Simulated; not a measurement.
Program: an electronic-structure code. Geometries: PBE0-D4/def2-TZVP. ΔE: electronic, gas phase. CCSD(T)/CBS is the MP2 limit (def2-TZVPP, def2-QZVPP) plus CCSD(T) − MP2 in def2-TZVPP, frozen cores. Functionals use def2-TZVPP. B3LYP here is the variant with VWN-RPA as its local correlation; programs differ in this. HSE06 is defined as in plane-wave codes. For Ga outer-core shells are correlated without core-valence functions, which leaves a few kJ/mol of doubt a bond. Scalar relativity is left out up to krypton. Each species was taken in one conformer, which may not be the lowest.

`[CH3][Al]([Cl])[GaH2]` + `CCN` → `CC[NH][GaH2]` + `[CH3][AlH][Cl]`  (cleavage of the Ga–Al bond)

```csv
level,ΔE (kJ/mol),difference from CCSD(T)/CBS
PBE-D4,-22.6,13.6
BLYP-D4,-34.4,1.8
r2SCAN-D4,-33.1,3.1
r2SCANh-D4,-31.7,4.5
r2SCAN0-D4,-29.9,6.3
B2PLYP,-36.7,-0.5
B3LYP,-29.1,7.1
r2SCAN0,-29.4,6.8
HSE06,-20.0,16.2
CCSD/def2-SVP,-48.5,-12.3
CCSD(T)/CBS,-36.2,0
```

Largest T1 diagnostic among the species: 0.014.

In def2-TZVPP, CCSD(T) changes the Hartree–Fock value by −7.0 kJ/mol (the triples alone add −2.0 kJ/mol) and MP2 changes it by −15.8 kJ/mol. The D4 term adds −3.2 kJ/mol with B3LYP and −1.6 kJ/mol with PBE0; it sums over pairs of atoms, weighted by their polarisabilities, and B3LYP, whose exchange is more repulsive, gets the larger term.

CCSD(T)/CBS has its own doubt, a few kJ/mol and more with outer-core shells, so smaller differences from it don't rank the levels.

Wall times of runs on species here (7 to 12 atoms): BLYP-D4/def2-TZVPP single point (4 runs), 0.95 to 4 s each on 2 to 4 threads; PBE0-D4/def2-TZVP vibrational analysis (4 runs), 46 s to 5.7 min each on 2 to 4 threads, plus one NVIDIA H100 GPU for one of the runs. They ran on AMD EPYC 7R13 or Intel Xeon at 2.5 GHz (where recorded). Some hosts and some GPUs were shared, and the program was a development build.
